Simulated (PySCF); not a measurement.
A side-by-side comparison of computed properties.

First species: C5H7ClN2Si.
Numbering: `[Cl:1][CH2:2][SiH2:3][c:4]1[n:5][cH:6][cH:7][cH:8][n:9]1` (hydrogens: H10, H11 on C2; H12, H13 on Si3; H14 on C6; H15 on C7; H16 on C8)

Second species: C₅H₁₀OSi.
InChI=1S/C5H10OSi/c1-4(6-2)5-3-7-5/h5H,1,3,7H2,2H3/t5-/m0/s1

Levels: wB97X-D/def2-SVPD for dipole moment, HOMO energy, LUMO energy, HOMO–LUMO gap, static isotropic polarisability and electronic spatial extent ⟨r²⟩ about the centre of nuclear charge; TDDFT wB97X-D/def2-SVPD for lowest singlet excitation; TDA wB97X-D/def2-SVPD for lowest triplet excitation (Tamm–Dancoff); GFN2-xTB for rotational constant A and rotational constant C. Geometries: GFN2-xTB. Each species is one conformer at its optimised geometry, gas phase, non-relativistic unless stated; the electronic structure was computed with PySCF and density fitting.

Dipoles, sizes and rotational constants follow the conformer. The torsions of the flexible species, by atom-mapped SMILES:
- `[Cl:1][CH2:2][SiH2:3][c:4]1[n:5][cH:6][cH:7][cH:8][n:9]1`: Cl1–C2–Si3–C4 180°, C2–Si3–C4–N5 0°
- `[CH2:1]=[C:2]([O:3][CH3:4])[C@@H:5]1[CH2:6][SiH2:7]1`: C1–C2–O3–C4 0°, C1–C2–C5–C6 -143°

Values for the first species:

| Property | Result |
| --- | --- |
| Dipole moment | 4.71 D |
| HOMO energy | -9.50 eV |
| LUMO energy | 0.23 eV |
| HOMO–LUMO gap | 9.73 eV |
| Lowest singlet excitation | 4.46 eV |
| Lowest triplet excitation (Tamm–Dancoff) | 3.97 eV |
| Static isotropic polarisability | 109.1 au |
| Electronic spatial extent ⟨r²⟩ about the centre of nuclear charge | 2280 bohr² |
| Rotational constant A | 4.114 GHz |
| Rotational constant C | 0.448 GHz |

(1) Estimate the same properties for the second species, and the change in each.

## Answers

(1) 
```json
{"property": "dipole moment", "first": "4.71 D", "second": "0.69 D", "second less first": "-4.02 D"}
{"property": "HOMO energy", "first": "-9.50 eV", "second": "-7.93 eV", "second less first": "+1.57 eV"}
{"property": "LUMO energy", "first": "0.23 eV", "second": "1.75 eV", "second less first": "+1.52 eV"}
{"property": "HOMO–LUMO gap", "first": "9.73 eV", "second": "9.68 eV", "second less first": "-0.05 eV"}
{"property": "lowest singlet excitation", "first": "4.46 eV", "second": "5.82 eV", "second less first": "+1.36 eV"}
{"property": "lowest triplet excitation (Tamm–Dancoff)", "first": "3.97 eV", "second": "4.33 eV", "second less first": "+0.36 eV"}
{"property": "static isotropic polarisability", "first": "109.1 au", "second": "93.6 au", "second less first": "-15.5 au"}
{"property": "electronic spatial extent ⟨r²⟩ about the centre of nuclear charge", "first": "2280 bohr²", "second": "1030 bohr²", "second less first": "-1250 bohr²"}
{"property": "rotational constant A", "first": "4.114 GHz", "second": "3.799 GHz", "second less first": "-0.315 GHz"}
{"property": "rotational constant C", "first": "0.448 GHz", "second": "1.275 GHz", "second less first": "+0.827 GHz"}
```

On the first: The dipole equals about 15.7 × 10⁻³⁰ C·m (1 D = 3.33564 × 10⁻³⁰ C·m). The vertical singlet–triplet gap S1 − T1 is 0.49 eV (TDDFT singlet less Tamm–Dancoff triplet; S1: HOMO→LUMO, weight 0.83; T1: HOMO→LUMO, weight 0.76).

On the second: The 8 singlets span 5.82 to 7.33 eV, and their oscillator strengths add up to 0.69. The vertical singlet–triplet gap S1 − T1 is 1.49 eV (TDDFT singlet less Tamm–Dancoff triplet; S1: HOMO→LUMO, weight 0.90; T1: HOMO→LUMO, weight 0.52).

Cost: two timed runs behind this (TDDFT wB97X-D/def2-SVPD; inputs of 16 to 17 atoms) needed 1.8 min of wall time each, on one thread of Arm Neoverse N1. The hosts were shared, so the times are rough.
